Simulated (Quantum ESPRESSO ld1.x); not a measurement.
The run below uses ld1.x (Quantum ESPRESSO 7.5).

```
 &input
    zed=85.0,
    iswitch=1,
    rel=2,
    dft='SLA-NOC-PBX-NOGC',
    config='[Hg] 6p3.5 6d0.5',
    rel_dist='average',
    verbosity='high',
    lsmall=.true.,
    prefix='ld1',
    max_out_wfc=37,
    file_charge='ld1.rho',
 /
```

Command: `OMP_NUM_THREADS=1 ld1.x < ld1.in > ld1.out`

It prints (banner and zero overlaps left out):

```
     Program LD1 v.7.5 starts

     --------------------------- All-electron run ----------------------------

     dirac relativistic calculation

     atomic number is 85.00
     dft =SLA-NOC-PBX-NOGC   lsd =0 sic =0 latt =0  beta=0.20 tr2=1.0E-14
     Exchange-correlation= SLA-NOC-PBX-NOGC
                           (   1   0   3   0   0   0   0)
     mesh =2131 r(mesh) =  99.22091 a.u. xmin = -8.00 dx = 0.00800
     1 Ry =  13.60569312 eV, c = 137.03599908

     n l j   nl                  e(Ry)          e(Ha)          e(eV)
     Spin orbit split results
     1 0 0.5 1S 1( 2.00)   -7038.944581950   -3519.472290975 -95769.7198918
     2 0 0.5 2S 1( 2.00)   -1275.415350026    -637.707675013 -17352.9098568
     2 1 0.5 2P 1( 2.00)   -1226.300603215    -613.150301608 -16684.6696839
     2 1 1.5 2P 1( 4.00)   -1035.137634988    -517.568817494 -14083.7650017
     3 0 0.5 3S 1( 2.00)    -311.641876088    -155.820938044  -4240.1037303
     3 1 0.5 3P 1( 2.00)    -289.456306087    -144.728153043  -3938.2536731
     3 1 1.5 3P 1( 4.00)    -246.361262318    -123.180631159  -3351.9157325
     4 0 0.5 4S 1( 2.00)     -73.907140017     -36.953570008  -1005.5578667
     4 1 0.5 4P 1( 2.00)     -64.184055878     -32.092027939   -873.2685677
     4 1 1.5 4P 1( 4.00)     -53.420675586     -26.710337793   -726.8253184
     3 2 1.5 3D 1( 4.00)    -210.360126212    -105.180063106  -2862.0953226
     3 2 2.5 3D 1( 6.00)    -201.300982400    -100.650491200  -2738.8393919
     5 0 0.5 5S 1( 2.00)     -14.357183301      -7.178591651   -195.3394301
     5 1 0.5 5P 1( 2.00)     -10.886610628      -5.443305314   -148.1198834
     5 1 1.5 5P 1( 4.00)      -8.692853258      -4.346426629   -118.2722938
     4 2 1.5 4D 1( 4.00)     -37.695726723     -18.847863362   -512.8764898
     4 2 2.5 4D 1( 6.00)     -35.689548806     -17.844774403   -485.5810488
     6 0 0.5 6S 1( 2.00)      -2.074510054      -1.037255027    -28.2251472
     5 2 1.5 5D 1( 4.00)      -3.768671673      -1.884335837    -51.2753903
     5 2 2.5 5D 1( 6.00)      -3.480270025      -1.740135012    -47.3514859
     4 3 2.5 4F 1( 6.00)     -15.196969532      -7.598484766   -206.7653039
     4 3 3.5 4F 1( 8.00)     -14.719705076      -7.359852538   -200.2717901
     6 1 0.5 6P 1( 1.17)      -1.272033731      -0.636016866    -17.3069006
     6 1 1.5 6P 1( 2.33)      -1.019422874      -0.509711437    -13.8699548
     6 2 1.5 6D 1( 0.20)      -0.303399399      -0.151699699     -4.1279591
     6 2 2.5 6D 1( 0.30)      -0.293413176      -0.146706588     -3.9920896
     Averaged results
     1 0     1S 1( 2.00)   -7038.944581950   -3519.472290975 -95769.7198918
     2 0     2S 1( 2.00)   -1275.415350026    -637.707675013 -17352.9098568
     2 1     2P 1( 6.00)   -1098.858624397    -549.429312199 -14950.7332291
     3 0     3S 1( 2.00)    -311.641876088    -155.820938044  -4240.1037303
     3 1     3P 1( 6.00)    -260.726276907    -130.363138454  -3547.3617127
     4 0     4S 1( 2.00)     -73.907140017     -36.953570008  -1005.5578667
     4 1     4P 1( 6.00)     -57.008469017     -28.504234508   -775.6397349
     3 2     3D 1(10.00)    -204.924639924    -102.462319962  -2788.1417642
     5 0     5S 1( 2.00)     -14.357183301      -7.178591651   -195.3394301
     5 1     5P 1( 6.00)      -9.424105714      -4.712052857   -128.2214903
     4 2     4D 1(10.00)     -36.492019973     -18.246009987   -496.4992252
     6 0     6S 1( 2.00)      -2.074510054      -1.037255027    -28.2251472
     5 2     5D 1(10.00)      -3.595630684      -1.797815342    -48.9210477
     4 3     4F 1(14.00)     -14.924246986      -7.462123493   -203.0547246
     6 1     6P 1( 3.50)      -1.103626493      -0.551813246    -15.0156034
     6 2     6D 1( 0.50)      -0.297407665      -0.148703832     -4.0464374

     final scf error:  7.0E-15 reached in  27 iterations

     Etot =  -45843.756728 Ry,  -22921.878364 Ha, -623736.085652 eV

     Ekin =   54161.734119 Ry,   27080.867059 Ha,  736907.933429 eV
     Encl = -116631.063248 Ry,  -58315.531624 Ha,-1586846.455155 eV
     Eh   =   17445.823442 Ry,    8722.911721 Ha,  237362.520033 eV
     Exc  =    -820.251042 Ry,    -410.125521 Ha,  -11160.083960 eV

     normalization and overlap integrals

     s(1S/1S) =  1.000000  <r> =   0.0153  <r2> =    0.0003  r(max) =   0.0093
     LC norm =  0.89371730 + SC norm =  0.10628270 =  1.00000000
     s(2S/2S) =  1.000000  <r> =   0.0636  <r2> =    0.0049  r(max) =   0.0542
     LC norm =  0.97533564 + SC norm =  0.02466436 =  1.00000000
     s(2P/2P) =  1.000000  <r> =   0.0520  <r2> =    0.0034  r(max) =   0.0400
     LC norm =  0.97524332 + SC norm =  0.02475668 =  1.00000000
     s(2P/2P) =  1.000000  <r> =   0.0613  <r2> =    0.0046  r(max) =   0.0477
     LC norm =  0.97846638 + SC norm =  0.02153362 =  1.00000000
     s(3S/3S) =  1.000000  <r> =   0.1652  <r2> =    0.0314  r(max) =   0.1534
     LC norm =  0.99164848 + SC norm =  0.00835152 =  1.00000000
     s(3P/3P) =  1.000000  <r> =   0.1559  <r2> =    0.0284  r(max) =   0.1428
     LC norm =  0.99170302 + SC norm =  0.00829698 =  1.00000000
     s(3P/3P) =  1.000000  <r> =   0.1728  <r2> =    0.0347  r(max) =   0.1584
     LC norm =  0.99264389 + SC norm =  0.00735611 =  1.00000000
     s(4S/4S) =  1.000000  <r> =   0.3630  <r2> =    0.1489  r(max) =   0.3442
     LC norm =  0.99707589 + SC norm =  0.00292411 =  1.00000000
     s(4P/4P) =  1.000000  <r> =   0.3632  <r2> =    0.1503  r(max) =   0.3414
     LC norm =  0.99717505 + SC norm =  0.00282495 =  1.00000000
     s(4P/4P) =  1.000000  <r> =   0.3983  <r2> =    0.1803  r(max) =   0.3728
     LC norm =  0.99753818 + SC norm =  0.00246182 =  1.00000000
     s(3D/3D) =  1.000000  <r> =   0.1498  <r2> =    0.0263  r(max) =   0.1236
     LC norm =  0.99275388 + SC norm =  0.00724612 =  1.00000000
     s(3D/3D) =  1.000000  <r> =   0.1548  <r2> =    0.0280  r(max) =   0.1276
     LC norm =  0.99300030 + SC norm =  0.00699970 =  1.00000000
     s(5S/5S) =  1.000000  <r> =   0.7892  <r2> =    0.6973  r(max) =   0.7359
     LC norm =  0.99916371 + SC norm =  0.00083629 =  1.00000000
     s(5P/5P) =  1.000000  <r> =   0.8348  <r2> =    0.7842  r(max) =   0.7659
     LC norm =  0.99925322 + SC norm =  0.00074678 =  1.00000000
     s(5P/5P) =  1.000000  <r> =   0.9206  <r2> =    0.9538  r(max) =   0.8431
     LC norm =  0.99937040 + SC norm =  0.00062960 =  1.00000000
     s(4D/4D) =  1.000000  <r> =   0.4000  <r2> =    0.1847  r(max) =   0.3640
     LC norm =  0.99774229 + SC norm =  0.00225771 =  1.00000000
     s(4D/4D) =  1.000000  <r> =   0.4111  <r2> =    0.1948  r(max) =   0.3728
     LC norm =  0.99783403 + SC norm =  0.00216597 =  1.00000000
     s(6S/6S) =  1.000000  <r> =   1.9153  <r2> =    4.1197  r(max) =   1.7046
     LC norm =  0.99984227 + SC norm =  0.00015773 =  1.00000000
     s(5D/5D) =  1.000000  <r> =   1.1009  <r2> =    1.3903  r(max) =   0.9506
     LC norm =  0.99955798 + SC norm =  0.00044202 =  1.00000000
     s(5D/5D) =  1.000000  <r> =   1.1376  <r2> =    1.4854  r(max) =   0.9815
     LC norm =  0.99958376 + SC norm =  0.00041624 =  1.00000000
     s(4F/4F) =  1.000000  <r> =   0.4150  <r2> =    0.2045  r(max) =   0.3254
     LC norm =  0.99818691 + SC norm =  0.00181309 =  1.00000000
     s(4F/4F) =  1.000000  <r> =   0.4209  <r2> =    0.2103  r(max) =   0.3307
     LC norm =  0.99822429 + SC norm =  0.00177571 =  1.00000000
     s(6P/6P) =  1.000000  <r> =   2.2571  <r2> =    5.7773  r(max) =   1.9374
     LC norm =  0.99988848 + SC norm =  0.00011152 =  1.00000000
     s(6P/6P) =  1.000000  <r> =   2.5564  <r2> =    7.4200  r(max) =   2.1844
     LC norm =  0.99991360 + SC norm =  0.00008640 =  1.00000000
     s(6D/6D) =  1.000000  <r> =   4.7413  <r2> =   26.2617  r(max) =   3.7635
     LC norm =  0.99997736 + SC norm =  0.00002264 =  1.00000000
     s(6D/6D) =  1.000000  <r> =   4.9087  <r2> =   28.0797  r(max) =   3.9171
     LC norm =  0.99997900 + SC norm =  0.00002100 =  1.00000000

     LC charge = 83.38968961 + SC charge =  0.61031039 = 84.00000000

     ------------------------ End of All-electron run ------------------------
```

Run on one thread of a shared host, so times are rough (Intel(R) Xeon(R) Processor @ 2.60GHz): 0.85 s of CPU time, 0.89 s wall, 27 iterations on 2131 mesh points.
